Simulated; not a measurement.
A set of 12 reactions (group exchange), with CCSD(T)/CBS values in kJ/mol:

| reaction | ΔE |
| --- | --- |
| `C[SiH2]C(C)S` + `BS[SiH2]C` → `BS[SiH2][SiH2]C` + `CC(C)S` | 29.6 |
| `ClCCCCCl` + CH₄ → `CCCCCCl` + HCl | -7.9 |
| `[OH][GaH2]` + `C[SiH](C)C` → `C[Si](C)(C)[GaH2]` + H₂O | 63.0 |
| `[F][AlH][CH](F)[SiH3]` + `OBF` → `O[B](F)[AlH][F]` + `FC[SiH3]` | 25.9 |
| `C#[C][GeH]([CH3])[CH3]` + `C#N` → `[CH3][GeH]([CH3])[C]#N` + `C#C` | -12.6 |
| `CC(Cl)BN` + `ClCCCl` → `NBCl` + `CC(Cl)CCCl` | -122.7 |
| `C[Si](N)(O)[SiH3]` + `O[SiH2]O` → `O[SiH](O)[SiH3]` + `C[SiH](N)O` | 2.8 |
| `[Cl][GeH]([Cl])[SeH]` + `CC=N` → `CC(=N)[SeH]` + `[Cl][GeH2][Cl]` | 79.5 |
| `C=C[O][AlH][OH]` + `[SnH4]` → `C=C[O][AlH][SnH3]` + H₂O | 90.1 |
| `O[AsH][GeH3]` + `C=CBr` → `[GeH3]/[CH]=C\Br` + `O[AsH2]` | 39.6 |
| `CCCCC(O)CC` + `CCCCl` → `CCCCCCl` + `CCC(O)CC` | -1.6 |
| `C=NC[SiH3]` + `[InH3]` → `[SiH3][CH2][InH2]` + `C=N` | -64.5 |

Gas-phase electronic energies from the program, PBE0-D4/def2-TZVP geometries. CCSD(T)/CBS adds triple-zeta CCSD(T) − MP2 to the extrapolated MP2 energy (def2 sets, frozen cores). This one scheme is used for every species. Functionals use def2-TZVPP. B3LYP here is the variant with VWN-RPA as its local correlation; programs differ in this. def2 core potentials past Kr. For As, Br, Ga, Ge, In, Se, Sn outer-core shells are correlated without core-valence functions, which leaves a few kJ/mol of doubt a bond. Scalar relativity is left out up to krypton. Each species was taken in one conformer, which may not be the lowest.

Task: Give the mean, mean absolute and largest difference (level minus CCSD(T)/CBS, kJ/mol) for: PBE-D4, r2SCAN-D4, B3LYP-D4, ωB97X-V, ωB97M-V, r2SCAN, HF/def2-TZVPP, MP2/def2-TZVPP, SCS-MP2/def2-TZVPP, CCSD/def2-TZVPP, CCSD(T)/def2-TZVPP, HF/def2-QZVPP, MP2/def2-QZVPP, CCSD/CBS(def2). (An estimate is asked.)

Result: Computed: 
```
             level  mean  mean absolute  largest
            PBE-D4  -0.2            6.9     16.8
         r2SCAN-D4   2.6            4.6     13.7
          B3LYP-D4   3.5            4.5     17.0
           ωB97X-V   2.3            4.2     15.0
           ωB97M-V   3.5            4.2     12.2
            r2SCAN   2.7            5.0     13.4
     HF/def2-TZVPP   5.5            8.0     23.1
    MP2/def2-TZVPP   1.8            4.2     11.1
SCS-MP2/def2-TZVPP   2.7            4.1     15.0
   CCSD/def2-TZVPP   1.2            2.7     10.7
CCSD(T)/def2-TZVPP   0.9            2.4      8.9
     HF/def2-QZVPP   5.7            8.2     24.9
    MP2/def2-QZVPP   1.3            3.7      7.3
    CCSD/CBS(def2)   0.3            1.1      2.8
```

The largest T1 diagnostic in the set is 0.015, for `[OH][GaH2]` (customary mark 0.02).

CCSD(T)/CBS is a level of theory with its own doubt, and the functionals carry their triple-zeta basis error, so these figures describe this set and don't rank the functionals.

Wall times of runs on species here (2 to 24 atoms): PBE-D4/def2-TZVPP single point (46 runs), 0.25 to 17 s each on 2 to 4 threads, plus one NVIDIA H100 GPU for 10 of the runs; B97M-V/def2-TZVPP single point (37 runs), 0.55 to 16 s each on 2 to 4 threads, plus one NVIDIA H100 GPU for 6 of the runs; CCSD(T)/def2-QZVPP single point (12 runs), 0.95 to 80 s each on 2 threads, plus one NVIDIA H100 GPU for 4 of the runs; PBE0-D4/def2-TZVP vibrational analysis (33 runs), 0.8 s to 4.1 min each on 2 to 4 threads, plus one NVIDIA H100 GPU for 3 of the runs. They ran on various AMD EPYC, Arm Neoverse and Intel Xeon processors (where recorded). Some hosts and some GPUs were shared, so the times are rough. The program was a development build.
